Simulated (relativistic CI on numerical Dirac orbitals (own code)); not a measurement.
# Ions with 71 electrons, Lu to Rn¹⁵⁺

These numbers are calculated, not measured: Dirac-Coulomb-Breit CI, separate exchange-only KLI orbitals for each configuration, a model potential for QED, valence Slater integrals scaled by 0.9, P86 correlation energy added to each configuration (own radial code, finite nucleus).

Configuration list (outside the closed core [Kr] 4d10 4f14 5s2): 5p⁶5d³, 5p⁶5d²5f, 5p⁶5d²6s, 5p⁵5d⁴, 5p⁶5d²6p, 5p⁶5d6s², 5p⁶5f6s², 5p⁶6s²6p, 5p⁶5d5f², 5p⁶5f³, 5p⁶5f²6s, 5p⁶5f²6p. Double excitations out of closed p, d and f shells are left out; levels of such configurations are missing from the list, as are those of other unlisted configurations, and high levels can miss mixing partners.

Energies above each ion's lowest level, in cm⁻¹. Levels are followed by their leading LS label, which can pass from one level to another where the coupling changes.

```csv
Ion,5p⁶5d³ ⁴F3/2,5p⁶5d³ ⁴F5/2,5p⁶5d³ ⁴F7/2,5p⁶5d³ ²P1/2,5p⁶5d³ ⁴P1/2
Lu,42324.2,42570.5,,,
Hf⁺,14915.5,15787.0,17098.6,37112.5,23531.6
Ta²⁺,0.0,1888.7,3902.2,8291.0,12572.6
W³⁺,0.0,2931.0,5867.9,18149.7,12224.2
Re⁴⁺,0.0,4222.6,8131.7,23466.5,14716.0
Os⁵⁺,0.0,5744.3,10644.5,28592.5,17092.6
Ir⁶⁺,0.0,7506.3,13399.9,33846.2,19557.1
Pt⁷⁺,0.0,9519.8,16395.6,39390.1,22185.3
Au⁸⁺,?,?,?,?,?
Hg⁹⁺,0.0,14339.4,23108.6,51677.9,28083.4
Tl¹⁰⁺,0.0,17162.9,26831.9,58520.9,31399.3
Pb¹¹⁺,0.0,20273.1,30808.1,65877.2,34981.6
Bi¹²⁺,0.0,23678.5,35045.9,73775.2,38843.4
At¹⁴⁺,0.0,31410.5,44348.8,91301.6,47454.5
Rn¹⁵⁺,0.0,35756.3,49437.8,100980.7,52227.4
```

Fill in the row of Au⁸⁺.

5p⁶5d³ ⁴F3/2 0.0, 5p⁶5d³ ⁴F5/2 11794.5, 5p⁶5d³ ⁴F7/2 19631.2, 5p⁶5d³ ²P1/2 45314.7, 5p⁶5d³ ⁴P1/2 25018.5 (cm⁻¹).

In the calculation the lowest level changes from 5p⁶5d6s² ²D3/2 to 5p⁶5d³ ⁴F3/2 at Ta²⁺.

Between Z = 82 and 86 the energy of 5p⁶5d³ ⁴F5/2 follows a local power law Z^11.9. For orientation: electrostatic splittings inside a shell grow about linearly with the screened charge, excitations that change n as its square, and fine structure as its fourth power; written in Z itself the exponents are larger, since the screened charge grows faster in proportion.

The members near neutrality are the least accurate: they can be off by several eV, miss lower levels of configurations outside the list, or start from a wrong lowest level.

Time and hardware: 15 timed runs behind this took 1.7 to 3 s of wall time each (median 1.9 s), on one thread of AMD EPYC 7R43 (Zen 3). The hosts were shared, so the times are rough.
